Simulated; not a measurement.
Coulomb parameter of the 6d shell of the dubnium ion Db3+ in the model configuration [Rn] 5f14 6d1 7s1, as a second difference U = [E(n + 1) + E(n - 1) - 2 E(n)] / (1)^2 with all orbitals relaxed. "Bare": the charge of the atom changes with n. "Screened": the 7s shell takes up the change at fixed total charge, which measures U(6d,6d) + U(7s,7s) - 2 U(6d,7s). Method: Dirac Kohn-Sham, PBEsol, spin-unpolarised, spherical densities, point nucleus; open shells are shared between the two j in proportion to 2j + 1; computed with a radial shooting solver on a logarithmic mesh with Libxc functionals.

| case | configuration | E - E(n) (eV) |
|---|---|---|
| start | [Rn] 5f14 6d1 7s1 | 0.000 |
| bare +1 | [Rn] 5f14 6d2 7s1 | -23.616 |
| bare -1 | [Rn] 5f14 7s1 | 34.066 |
| screened +1 | [Rn] 5f14 6d2 | 0.946 |
| screened -1 | [Rn] 5f14 7s2 | -0.598 |

U(bare) = 10.451 eV, U(screened by 7s) = 0.347 eV.

Cost: 5 timed runs behind this needed 0.46 to 0.65 s of wall time each (median 0.64 s), on one thread (processor not recorded).
